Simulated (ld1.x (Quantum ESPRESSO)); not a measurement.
# Configuration tests for ruthenium (Ru) (ultrasoft)

* Element: Ru (Z = 44)
* Generator: ld1.x (Quantum ESPRESSO) 7.5
* Type: ultrasoft
* Functional: LDA (PZ)
* Relativity: scalar-relativistic
* Frozen core: [Ar] 3d10
* Valence charge: 16
* Reference configuration: 4s2 4p6 4d7 5s1 5p0
* Partial waves: 4s (bound): rcut 1.35, rcutus 1.60 bohr; 5s (bound): rcut 1.35, rcutus 1.60 bohr; 4p (bound): rcut 1.50, rcutus 1.85 bohr; 5p (bound, empty): rcut 1.50, rcutus 1.85 bohr; 4d (bound): rcut 1.40, rcutus 1.50 bohr; 4d channel at 0.45 Ry: rcut 1.40, rcutus 1.50 bohr
* Local potential: all-electron potential smoothed inside 1.20 bohr (lloc = -1)
* Core correction: none
* Augmentation charge: PSQ, inside the norm-conserving radii

Energies are relative to the spin-unpolarised reference configuration 4s2 4p6 4d7 5s1 5p0; without spin polarisation the order of configurations can differ from experiment. Spin-polarised rows fill each open shell by Hund’s rule, majority spin first.

Its overlap operator is not positive definite in a basis up to 400 Ry (lowest eigenvalue p -0.20), so the file is unfit for use: the generalised eigenproblem breaks down once the basis is large enough, and its test numbers describe a broken file.

```json
{"valence configuration": "4s2 4p6 4d7 5s0 5p0", "charge": "+1", "ΔE all-electron (eV)": "7.613", "error AE − PS (meV)": "-0.4"}
{"valence configuration": "4s2 4p6 4d6 5s0 5p0", "charge": "+2", "ΔE all-electron (eV)": "26.051", "error AE − PS (meV)": "-0.6"}
{"valence configuration": "4s2 4p6 4d5 5s0 5p0", "charge": "+3", "ΔE all-electron (eV)": "56.899", "error AE − PS (meV)": "+16"}
{"valence configuration": "4s2 4p6 4d4 5s0 5p0", "charge": "+4", "ΔE all-electron (eV)": "101.612", "error AE − PS (meV)": "+73"}
{"valence configuration": "4s2 4p6 4d7.5 5s0.5 5p0", "charge": "0", "ΔE all-electron (eV)": "-0.281", "error AE − PS (meV)": "+0.1"}
{"valence configuration": "4s2 4p6 4d6 5s1 5p1", "charge": "0", "ΔE all-electron (eV)": "5.658", "error AE − PS (meV)": "+5.3"}
{"valence configuration": "4s2 4p6 4d6 5s2 5p0", "charge": "0", "ΔE all-electron (eV)": "1.614", "error AE − PS (meV)": "+9.1"}
{"valence configuration": "4s2 4p6 4d7 5s1 5p0 (spin-polarised)", "charge": "0", "ΔE all-electron (eV)": "-1.649", "error AE − PS (meV)": "+77"}
{"valence configuration": "4s2 4p6 4d7 5s0 5p0 (spin-polarised)", "charge": "+1", "ΔE all-electron (eV)": "6.365", "error AE − PS (meV)": "+84"}
```

The ghost test of this file was not conclusive.

Cost: the calculation behind this took 3.9 s (wall time) on one thread (processor not recorded).
